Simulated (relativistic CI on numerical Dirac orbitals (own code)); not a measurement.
Computed by Dirac-Coulomb-Breit CI, separate exchange-only KLI orbitals for each configuration, QED by a radiative potential, unscaled Slater integrals (own radial code, finite nucleus).

The strongest absorption lines from the ground level of an ion, among the configurations computed and to levels below about 892 eV (vacuum wavelength in nm, gf): 2.6504 (2.3), 2.6624 (3.3), 2.6740 (4), 2.7389 (0.15), 3.1452 (0.64), 3.2841 (0.97), 4.5213 (2.4), 4.7699 (0.59).

Task: Which ion is it?
A. Bi49+
B. Cf64+
C. Ra54+
D. Ra52+

Result: C. Ra54+ has 34 electrons and the ground level 4s2.4p4 3P_2; the strongest line goes to 4s2.4p3.4d 3D°_3. The pattern of lines fixes the number of electrons, and along that sequence the line energies rise steadily with the charge (about as its square where n changes within one kind of shell, about linearly where n is kept but much faster in heavy ions where fine structure, which grows about as Z⁴, sets the gap, and irregularly where shells cross), which fixes Z. Configurations outside the model, such as inner-shell arrays, can give stronger lines. At this charge energies of transitions that change n are usually good to better than 1 %, and those within a shell (Δn = 0) to a few per cent.

LS names give the leading component of a level, which can be under half, so a name can repeat, a term be missing and a line seem to break the LS rules.

Time and hardware: the run behind this took 3.9 s (wall time) on one thread of Arm Neoverse N1. The host was shared with other jobs, which can slow a run.
